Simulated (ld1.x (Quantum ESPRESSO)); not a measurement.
Transferability test, TM potential for Np

- Element: neptunium (Np)
- Generator: ld1.x (Quantum ESPRESSO) 7.5
- Type: norm-conserving Troullier–Martins (Kleinman–Bylander form)
- Functional: LDA (PZ)
- Relativity: scalar-relativistic
- Frozen core: [Xe] 4f14 5d10
- Valence charge: 15
- Reference configuration: 5f4 6s2 6p6 6d1 7s2 7p0
- Partial waves: 6s (bound): rc 1.70 bohr; 6d (bound): rc 2.35 bohr; 5f (bound): rc 1.20 bohr; 6p (bound): rc 1.65 bohr
- Local potential: the p channel
- Core correction: none

Occupied shells without a wave of their own: 7s. They enter only through the test configuration that unscreens the potential.

Energies are relative to the spin-unpolarised reference configuration 5f4 6s2 6p6 6d1 7s2 7p0; without spin polarisation the order of configurations can differ from experiment. Spin-polarised rows fill each open shell by Hund’s rule, majority spin first. Not all tests gave a result: 1 of 9 tests not solved or not reliable. Left out of the table: 5f4 6s2 6p6 6d0 7s2 7p1 (solver errors, printed error -27.8 eV).

```tsv
valence configuration	charge	ΔE all-electron (eV)	error AE − PS (meV)
5f4 6s2 6p6 6d1 7s1 7p0	+1	7.048	-148
5f4 6s2 6p6 6d1 7s0 7p0	+2	19.605	-377
5f4 6s2 6p6 6d0 7s0 7p0	+3	38.180	-514
5f4 6s2 6p6 6d1 7s1.5 7p0	+0.5	2.867	-65
5f3 6s2 6p6 6d2 7s1 7p0	+1	10.751	-204
5f5 6s2 6p6 6d0 7s1 7p0	+1	5.549	-210
5f4 6s2 6p6 6d1 7s1 7p0 (spin-polarised)	+1	4.204	+2506
```

Problem. What are ΔE and the potential's error for 5f4 6s2 6p6 6d1 7s2 7p0 (spin-polarised)?

Solution. ΔE = -2.263 eV all-electron; the error (AE − PS) is +2503 meV.

Levels in the configuration 5f4 6s2 6p6 6d1 7s2 7p0 (spin-polarised):

```csv
level,all-electron (eV),pseudo (eV)
5f up,-5.132,-5.830
6s up,-50.935,-51.334
6p up,-24.759,-24.925
6d up,-2.749,-2.759
7s up,-4.691,-4.856
6s down,-48.823,-47.591
6p down,-22.992,-22.412
7s down,-4.121,-4.113
```

The 7s level has no wave, so the channel is fitted at the deeper level alone: the likely source of the large errors.

The calculation behind this needed 2.5 s on one thread (processor not recorded).
